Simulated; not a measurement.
Sn III, 48 electrons, occupied as [Kr] 4d10 5s2 (the NIST ground configuration). Method: scalar-relativistic Kohn-Sham, LDA (Slater exchange, Perdew-Wang correlation), spin-polarised, spherical densities, finite nucleus; Fermi nuclear charge, rms radius 4.6519 fm; computed with a radial shooting solver on a logarithmic mesh with Libxc functionals.

Unscreened Slater integrals over Kohn-Sham orbitals (hartree). They are taken over the spin-up orbitals.

F0(5s,5s): 0.40845
F0(5s,4d): 0.49751
G2(5s,4d): 0.071330
F0(5s,4p): 0.51110
G1(5s,4p): 0.034335
F0(5s,4s): 0.51527
G0(5s,4s): 0.023127
F0(4d,4d): 0.82894
F2(4d,4d): 0.41429
F4(4d,4d): 0.27219
F0(4d,4p): 0.90899
F2(4d,4p): 0.45387
G1(4d,4p): 0.57561
G3(4d,4p): 0.35343
F0(4d,4s): 0.93642
G2(4d,4s): 0.43127
F0(4p,4p): 1.0159
F2(4p,4p): 0.53155
F0(4p,4s): 1.0542
G1(4p,4s): 0.71534
F0(4s,4s): 1.0979

The calculation behind this took 0.25 s (wall time) on one thread of Arm Neoverse N1. The host was shared with other jobs.
